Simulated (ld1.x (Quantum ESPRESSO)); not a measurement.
**Logarithmic derivatives: chromium (Cr), RRKJ**

Cr (Z = 24), norm-conserving RRKJ (Kleinman–Bylander form), made with ld1.x (Quantum ESPRESSO) 7.5 (PBE, fully relativistic). Core [Ar], reference 3d5 4s1 4p0. Waves: 4p (bound, empty): rc 4.15 bohr; 3d (bound): rc 1.60 bohr; 4s (bound): rc 2.70 bohr. Local part: the s channel. Core correction: Bessel-smoothed model core inside 0.85 bohr. rho0 = 0.01.

Open shells are filled in proportion to 2j + 1 (rel_dist='average').

The phase is arctan(r·u′/u) with u = r·R(r), unwrapped; energies in Ry, scanned from -2 to 5 Ry. A pole is an energy at which the radial function vanishes at the test radius. The pseudo phase is shifted by a multiple of π to meet the all-electron one at the reference energy, and phase errors are pseudo minus all-electron; the curves can meet again beyond the range given. Levels narrower than the energy grid can be missing from the lists of poles.

Task: For each channel, where are the poles, and over which energies does the pseudopotential scatter like the atom?

Result:

```tsv
channel	radius (bohr)	reference energy (Ry)	poles, all-electron	poles, pseudo	unbroken range about the reference energy with phases within 0.05 rad	phase error 1 Ry above the reference energy (rad)
s	4.50	-0.29	-0.05, 2.22	-0.05, 2.06, 4.72	below 0.7	-0.043
p1/2	4.50	-0.07	0.40, 2.74	0.39, 2.70	below 1.3	-0.004
p3/2	4.50	-0.07	0.41, 2.76	0.40, 2.70	below 1.3	-0.005
d3/2	4.50	-0.22	-0.20, 1.25, 3.73	-0.19, 1.37, 4.45	below 0.3	+0.060
d5/2	4.50	-0.21	-0.19, 1.25, 3.73	-0.19, 1.38, 4.45	below 0.3	+0.059
```

Phases in the p1/2 channel:

```
E (Ry)  all-electron  pseudo
 -2.00         1.406   1.406
 -1.76         1.394   1.394
 -1.52         1.379   1.379
 -1.28         1.358   1.358
 -1.04         1.330   1.330
 -0.80         1.285   1.285
 -0.56         1.203   1.202
 -0.32         0.984   0.983
 -0.08        -0.239  -0.239
  0.16        -1.354  -1.355
  0.40        -1.574  -1.575
  0.64        -1.687  -1.688
  0.88        -1.802  -1.806
  1.12        -2.016  -2.028
  1.36        -2.836  -2.919
  1.60        -4.148  -4.185
  1.84        -4.466  -4.480
  2.08        -4.581  -4.589
  2.32        -4.644  -4.650
  2.56        -4.686  -4.692
  2.80        -4.720  -4.726
  3.04        -4.751  -4.758
  3.28        -4.784  -4.792
  3.52        -4.823  -4.834
  3.76        -4.880  -4.898
  4.00        -4.988  -5.025
  4.24        -5.305  -5.435
  4.48        -6.744  -6.942
  4.72        -7.484  -7.509
  4.96        -7.655  -7.659
```

Time and hardware: the run behind this took 1.4 s of wall time on one thread (processor not recorded).
